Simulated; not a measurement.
Consider the redistribution: `C[CH2][Cd][Cl]` + `O[BH][GeH3]` → `[OH][Cd][Cl]` + `CC[BH][GeH3]`.

Gas-phase electronic energies from the program, PBE0-D4/def2-TZVP geometries. CCSD(T)/CBS is the MP2 limit (def2-TZVPP, def2-QZVPP) plus CCSD(T) − MP2 in def2-TZVPP, frozen cores. Functionals use def2-TZVPP. def2 core potentials past Kr. For Cd, Ge outer-core shells are correlated without core-valence functions, which leaves a few kJ/mol of doubt a bond. Scalar relativity is left out up to krypton. Each species was taken in one conformer, which may not be the lowest.

```json
{"level": "r2SCAN-D4", "ΔE (eV)": "1.23"}
{"level": "PBE0-D4", "ΔE (eV)": "1.25"}
{"level": "r2SCAN", "ΔE (eV)": "1.23"}
{"level": "CCSD(T)/def2-TZVPP", "ΔE (eV)": "1.28"}
{"level": "MP2/def2-QZVPP", "ΔE (eV)": "1.28"}
{"level": "SCS-MP2/def2-QZVPP", "ΔE (eV)": "1.24"}
{"level": "MP2/CBS(def2)", "ΔE (eV)": "1.25"}
{"level": "CCSD/CBS(def2)", "ΔE (eV)": "1.16"}
```

Question: What does CCSD(T)/CBS give? (An estimate is asked.)

Answer: The calculation gave: +1.18 eV. The listed levels differ from it by 0.05, 0.07, 0.05, 0.10, 0.10, 0.06, 0.07, -0.02 eV.

Largest T1 diagnostic among the species: 0.015.

The D4 term adds −0.03 eV with B3LYP and −0.02 eV with PBE0; it sums over pairs of atoms, weighted by their polarisabilities, and B3LYP, whose exchange is more repulsive, gets the larger term. In def2-TZVPP, CCSD(T) changes the Hartree–Fock value by +0.11 eV (the triples alone add +0.02 eV) and MP2 changes it by +0.18 eV.

B3LYP here is the variant with VWN-RPA as its local correlation; programs differ in this.

CCSD(T)/CBS has its own doubt, a few kJ/mol and more with outer-core shells, so smaller differences from it don't rank the levels.

Wall times of runs on species here (4 to 13 atoms): PBE0-D4/def2-TZVPP single point (4 runs), 1.5 to 3.5 s each; MP2/def2-QZVPP single point (4 runs), 6.5 to 33 s each; PBE0-D4/def2-TZVP relaxation (4 runs), 14 to 28 s each; CCSD(T)/def2-TZVPP single point (4 runs), 17 s to 4.3 min each. They ran on 2 to 4 threads of Arm Neoverse V1 or Intel Xeon Platinum 8581C (where recorded). Some hosts were shared, so the times are rough. The program was a development build.
